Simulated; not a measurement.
A structure relaxed at PBE-D4/def2-SVP, charge 0, singlet:

Cartesian coordinates in Å:
```
C 2.7451 1.2292 -0.5900
C 3.7366 2.2031 0.0458
C 2.9302 2.7883 1.2142
C 1.5488 2.9331 0.5905
C -1.4917 -2.4678 0.6183
C -2.8082 -3.2289 0.4851
C -3.2968 -2.7971 -0.9047
C -2.9270 -1.3189 -0.9258
F 0.6025 -0.8039 0.8238
F -1.5726 0.9994 -1.3406
F 0.7073 -0.1804 -1.7158
F -0.7589 1.4451 1.0762
O 1.4227 1.7757 -0.2804
O -1.6963 -1.2436 -0.1477
Ti -0.2528 0.3595 -0.2838
H 2.8280 1.1310 -1.6879
H 2.7925 0.2165 -0.1398
H 4.6686 1.6955 0.3622
H 4.0139 3.0052 -0.6698
H 2.8921 2.0724 2.0617
H 3.3310 3.7496 1.5908
H 0.6999 2.8983 1.2954
H 1.4726 3.8480 -0.0384
H -1.2193 -2.1845 1.6512
H -0.6339 -3.0122 0.1723
H -2.6687 -4.3229 0.5853
H -3.5274 -2.9040 1.2659
H -2.7469 -3.3450 -1.6983
H -4.3802 -2.9612 -1.0642
H -2.7198 -0.8948 -1.9238
H -3.6913 -0.6848 -0.4277
```

Task: Give its formula, name or SMILES.

Result: trans-Ti(THF)2F4 (C₈H₁₆F₄O₂Ti).

Task: Summarise the bond lengths by kind (pairs closer than 1.2 times the sum of covalent radii, bridged metal pairs left out).

Result: 6 × C–C 1.52 to 1.54 Å; 4 × F–Ti 1.81 to 1.82 Å; 4 × C–O 1.45 to 1.46 Å; 2 × O–Ti 2.16 to 2.19 Å; 16 × C–H 1.10 to 1.11 Å. The metal has 6 neighbours: F 1.82 Å, F 1.81 Å, F 1.81 Å, F 1.81 Å, O 2.19 Å, O 2.16 Å.

Another isomer (singlet) lies 0.43 eV lower at PBE0-D4/def2-TZVP; other spin states weren't run for this one.

Time and hardware: the PBE-D4/def2-SVP relaxation behind this (31 atoms in its input) needed 2.5 min (wall time) on one NVIDIA H100 GPU, with 2 threads of AMD EPYC 7R13. Command: `dft run in.yaml --threads 2 --pin off --events-out ev --progress --plain --max-ram 32768MiB --backend cuda --devices 0, --max-vram 18GiB`. The host and GPU were shared, so the time is rough. The program was a development build.
